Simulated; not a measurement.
A set of 12 reactions (isomerisation), with CCSD(T)/CBS values in kJ/mol:

```tsv
reaction	ΔE
`C=CC(C)=O` → `C#CCOC`	183.5
`[SiH3][SiH]1BC1` → `BC1[SiH2][SiH2]1`	-66.7
`OC(F)([SiH3])S` → `OC(F)S[SiH3]`	-79.8
`B[SiH]1C[SiH2][SiH2]1` → `C[SiH2][SiH]1B[SiH2]1`	83.8
`C[CH]([GeH3])C#N` → `C=[C]1[CH2][GeH]1[NH2]`	124.2
`FC[SiH2]BS` → `C[SiH2]B(F)S`	-235.7
`CCB(N)O` → `BNCOC`	283.0
`C=CCS[SiH3]` → `C[SiH2]CC=S`	2.8
`C=C(F)N[SiH3]` → `N/C(F)=C/[SiH3]`	38.0
`C=C(F)N[SiH3]` → `C[Si]1(F)CN1`	-171.2
`C[Si](F)(F)[SnH3]` → `[CH3][Sn]([F])([F])[SiH3]`	150.7
`O=C1CC1` → `C=C=CO`	14.2
```

Gas-phase electronic energies from the program, PBE0-D4/def2-TZVP geometries. CBS: MP2 limit from def2 TZ/QZ plus the TZ coupled-cluster correction, frozen cores. DFT in def2-TZVPP. B3LYP here is the variant with VWN-RPA as its local correlation; programs differ in this. def2 core potentials past Kr. For Ge, Sn outer-core shells are correlated without core-valence functions, which leaves a few kJ/mol of doubt a bond. Scalar relativity is left out up to krypton. Each species was taken in one conformer, which may not be the lowest.

Give the mean, mean absolute and largest difference (level minus CCSD(T)/CBS, kJ/mol) for: PBE-D4, PBE0-D4, B3LYP-D4, ωB97M-V, B2PLYP, PBE0, HF/def2-TZVPP, MP2/def2-TZVPP, SCS-MP2/def2-TZVPP, CCSD(T)/def2-TZVPP, HF/def2-QZVPP, MP2/def2-QZVPP, SCS-MP2/def2-QZVPP, MP2/CBS(def2). (Estimate.)

Computed: 
```json
{"level": "PBE-D4", "mean": "1.4", "mean absolute": "9.8", "largest": "14.8"}
{"level": "PBE0-D4", "mean": "2.9", "mean absolute": "7.7", "largest": "17.0"}
{"level": "B3LYP-D4", "mean": "2.7", "mean absolute": "5.8", "largest": "22.2"}
{"level": "ωB97M-V", "mean": "3.3", "mean absolute": "5.2", "largest": "13.7"}
{"level": "B2PLYP", "mean": "1.4", "mean absolute": "4.4", "largest": "12.5"}
{"level": "PBE0", "mean": "2.3", "mean absolute": "7.7", "largest": "16.8"}
{"level": "HF/def2-TZVPP", "mean": "6.8", "mean absolute": "14.8", "largest": "45.3"}
{"level": "MP2/def2-TZVPP", "mean": "1.2", "mean absolute": "7.5", "largest": "15.2"}
{"level": "SCS-MP2/def2-TZVPP", "mean": "2.3", "mean absolute": "6.0", "largest": "23.5"}
{"level": "CCSD(T)/def2-TZVPP", "mean": "2.5", "mean absolute": "4.4", "largest": "13.6"}
{"level": "HF/def2-QZVPP", "mean": "6.3", "mean absolute": "14.2", "largest": "44.4"}
{"level": "MP2/def2-QZVPP", "mean": "-0.4", "mean absolute": "6.7", "largest": "12.5"}
{"level": "SCS-MP2/def2-QZVPP", "mean": "0.8", "mean absolute": "4.2", "largest": "16.7"}
{"level": "MP2/CBS(def2)", "mean": "-1.3", "mean absolute": "6.5", "largest": "-15.3"}
```

The largest T1 diagnostic in the set is 0.015, for `C[SiH2][SiH]1B[SiH2]1` (customary mark 0.02).

CCSD(T)/CBS is a level of theory with its own doubt, and the functionals carry their triple-zeta basis error, so these figures describe this set and don't rank the functionals.

Wall times of runs on species here (8 to 14 atoms): PBE-D4/def2-TZVPP single point (23 runs), 1.1 to 4.3 s each on 2 to 4 threads; B3LYP-D4/def2-TZVPP single point (23 runs), 1.6 to 9.1 s each on 2 to 4 threads; B97M-V/def2-TZVPP single point (12 runs), 3.4 to 15 s each on 2 to 4 threads; MP2/def2-QZVPP single point (23 runs), 3.3 to 45 s each on 2 to 4 threads, plus one NVIDIA H100 GPU for 2 of the runs; PBE0-D4/def2-TZVP relaxation (23 runs), 8 to 62 s each on 2 to 4 threads, plus one NVIDIA H100 GPU for 2 of the runs; CCSD(T)/def2-TZVPP single point (23 runs), 3.2 s to 12 min each on 2 to 4 threads, plus one NVIDIA H100 GPU for 2 of the runs. They ran on various AMD EPYC, Arm Neoverse and Intel Xeon processors (where recorded). Some hosts and some GPUs were shared, and the program was a development build.
